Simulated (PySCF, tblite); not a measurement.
Isomers of C3H9FO2Si2, one GFN2-xTB conformer each. Single-point energies are computed at PBE0/pcSseg-1 (PySCF, gas phase, no added dispersion term), electronic only.

Question: Rank them by PBE0/pcSseg-1 energy, lowest first (kJ/mol).
A. `[F:1]/[CH:2]=[CH:3]\[O:4][SiH2:5][O:6][CH2:7][SiH3:8]` with C2–C3–O4–Si5 0°, C3–O4–Si5–O6 180°, O4–Si5–O6–C7 179°, Si5–O6–C7–Si8 -173°
B. `[F:1]/[CH:2]=[CH:3]\[O:4][SiH2:5][CH2:6][O:7][SiH3:8]` with C2–C3–O4–Si5 1°, C3–O4–Si5–C6 180°, O4–Si5–C6–O7 172°, Si5–C6–O7–Si8 61°
C. `[O:1]=[C:2]([OH:3])[Si@@H:4]([SiH3:5])[CH2:6][CH2:7][F:8]` with O1–C2–O3–H -1°, O1–C2–Si4–Si5 -103°, C2–Si4–C6–C7 -64°, Si4–C6–C7–F8 -58°

Answer: C (0.0), A (31.7), B (53.4).

As drawn, the lowest has a C=O bond, an O–H bond and a C(=O)–O unit, which the highest lacks; the highest has an Si–O bond and a C=C bond outside aromatic rings, which the lowest lacks. GFN2-xTB itself gives, in the same order: 235.1, 0.6, 0.0. GFN2-xTB puts F/C=C\O[SiH2]CO[SiH3] lowest instead; measured from each level's own lowest isomer, the values differ by up to 235.1 kJ/mol (O=C(O)[Si@@H]([SiH3])CCF: 235.1 against 0.0).

Which frontier levels, dipoles and rotational constants go with these structures?

```tsv
SMILES	HOMO (eV, PBE0/pcSseg-1)	LUMO (eV)	dipole (D)	A, B, C (MHz)
O=C(O)[Si@@H]([SiH3])CCF	-7.79	-0.71	1.59	1517, 1115, 801.2
F/C=C\O[SiH2]OC[SiH3]	-6.87	0.47	0.36	5273, 499.9, 463.3
F/C=C\O[SiH2]CO[SiH3]	-7.00	-0.15	1.95	3860, 552.8, 496.8
```

What happens when harmonic zero-point energies from GFN2-xTB frequencies are added?

| SMILES | ZPE (kJ/mol) | electronic (kJ/mol) | with ZPE (kJ/mol) |
| --- | --- | --- | --- |
| O=C(O)[Si@@H]([SiH3])CCF | 294.7 | 0.0 | 0.0 |
| F/C=C\O[SiH2]OC[SiH3] | 289.9 | 31.7 | 26.9 |
| F/C=C\O[SiH2]CO[SiH3] | 289.6 | 53.4 | 48.3 |

The zero-point energies span 5.1 kJ/mol. The order is unchanged.

Wall times with 17 atoms in the input: PBE0/pcSseg-1 NMR shielding in PySCF (3 runs), 25 to 73 s each. They ran on one thread of various AMD EPYC and Arm Neoverse processors. The hosts were shared with other jobs, which can slow a run.
